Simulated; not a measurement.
Results of a calculation; reference values are marked as such.
All-electron atom: At38+ in [Kr] 4d10 4f1. Level of theory: scalar-relativistic Kohn-Sham, HCTH/407, spin-polarised, spherical densities, finite nucleus; open shells are filled with parallel spins first (spin-orbit coupling, left out, can overturn this in heavy ions); Fermi nuclear charge, rms radius 5.5391 fm (a radial shooting solver on a logarithmic mesh with Libxc functionals).

Normalised radial functions P(r) = r R(r), r in bohr:

```
   r/bohr * 4p up, o 4p down, + 4d up (the largest magnitude, 1.98, reaches the edge; | marks zero, & curves that meet)
  0.00108                             &
 0.001373                             &
 0.001745                             &
 0.002236                             &
 0.002842                             +&
 0.003613                             +&
 0.004593                             +&
 0.005839                             + &
 0.007423                             +  &
 0.009437                             +   &
    0.012                             +    &
  0.01525                             |+     &
  0.01939                             |+       &
  0.02465                             | +        &
  0.03158                             |   +       &
  0.04015                             |     +    &
  0.05104                             |      & +
  0.06489                             |&           +
  0.08249                      &      |               +
   0.1049              &              |               +
   0.1333             &               |           +
   0.1695                    &        |  +
   0.2154                   +         |     &
   0.2739       +                     |                    &
   0.3509   +                         |                          &
   0.4461        +                    |                     &
   0.5672                 +           |          &
    0.721                         +   |   &
   0.9166                            +|&
    1.165                             &
```

4p up: eigenvalue -2154.6 eV, 2 radial nodes at r = 0.0668, 0.197 bohr, <r> = 0.359 bohr, 90 % of the charge inside 0.513 bohr. 4p down: eigenvalue -2152.4 eV, 2 radial nodes at r = 0.0668, 0.197 bohr, <r> = 0.359 bohr, 90 % of the charge inside 0.513 bohr. 4d up: eigenvalue -1877.0 eV, 1 radial node at r = 0.178 bohr, <r> = 0.361 bohr, 90 % of the charge inside 0.526 bohr.

Run time: the run behind this took 0.2 s of wall time on one thread (processor not recorded).
